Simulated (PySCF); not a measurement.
## Computed structure and properties of [Ac(NH3)]3+

System: [Ac(NH3)]3+ (singlet); start: template (C3v). Method: PySCF 2.14.0, RKS r2SCAN, Ac Stuttgart RSC 1997 with ECP60, N def2-SVP, H def2-SVP; non-relativistic Hamiltonian with scalar-relativistic core potentials where named; density fitting; no spin-orbit coupling.

Input of the relaxation:

```python
mol = gto.M(atom='''
Ac     0.00000    -0.00000    -0.19120
N     -0.00000     0.00000     2.47880
H      0.93916     0.00004     2.87680
H     -0.46961     0.81332     2.87680
H     -0.46955    -0.81335     2.87680''',
    basis={'Ac': 'Stuttgart RSC 1997', 'N': 'def2-SVP', 'H': 'def2-SVP'},
    ecp={'Ac': 'Stuttgart RSC 1997'},
    charge=3, spin=0)
mf = dft.RKS(mol, xc='R2SCAN')
mf.grids.atom_grid = (50, 194)  # f atoms: unpruned, at least (60, 302)
mf = mf.density_fit()  # fitting sets: Ac AutoAux, N def2-universal-JKFIT, H def2-universal-JKFIT
mf.conv_tol = 1e-08; mf.max_cycle = 55
mf.kernel(dm0)  # dm0: converged density of the start geometry
# quasi-Newton relaxation in Cartesian coordinates to a largest gradient under 0.00045 Eh/bohr, steps kept in the point group
```

Run from Python with OMP_NUM_THREADS=2; the lines above give its settings. Where DIIS fails, smearing, a level shift and second-order steps follow.
It took 48 s on 2 threads of Arm Neoverse V1 (shared host), from the converged density of the start.

Course of the relaxation:

```tsv
step	energy above end (eV)	largest force component within the symmetry (eV/Å)
0	0.0847	2.195
1	0.0252	0.903
2	0.0058	0.266
3	0.0027	0.174
4	0.0002	0.035
5	0.0000	0.016
6	0.0000	0.001
```

Relaxed geometry (C3v):

```xyz
5

Ac    0.0000    0.0000   -0.1387
N     0.0000    0.0000    2.4168
H     0.9350    0.0000    2.8800
H    -0.4675    0.8097    2.8800
H    -0.4675   -0.8098    2.8800
```

| contact | Å |
| --- | --- |
| Ac1–N2 (NH3) | 2.555 |

On the finer grid (75, 302):

```yaml
HOMO: -24.83 eV
LUMO: -18.19 eV
Dipole_about_the_centre_of_mass: 4.14 D
Set_of_Mulliken_populations_of_Ac1_outside_the_core_potential: s 4.07, p 12.02, d 10.28, f 0.09
D3_BJ_dispersion_energy_not_in_the_energies: -0.025 eV
```

| atom | Mulliken (e) | Löwdin (e) | spin (e) |
| --- | --- | --- | --- |
| Ac1 | 2.54 | 2.42 | 0.00 |
| N2 | -0.40 | 0.02 | 0.00 |
| H3 | 0.29 | 0.19 | 0.00 |
| H4 | 0.29 | 0.19 | 0.00 |
| H5 | 0.29 | 0.19 | 0.00 |

No frequency check is given for this geometry.

Taking off one NH3 (charge 0, singlet; the rest: singlet) in vacuum, both parts rigid, costs 4.53 eV; the small basis without counterpoise inflates it. Parting with an electron moved from the ligand to the metal can be far cheaper, even downhill.

Rigid scan of NH3 along the line from its metal:

```csv
distance to N2 (Å),energy (eV)
2.26,0.502
2.36,0.197
2.46,0.044
2.56,0.000
2.66,0.033
2.76,0.117
2.96,0.378
```

One start shape was tried, so this needn't be the lowest isomer.
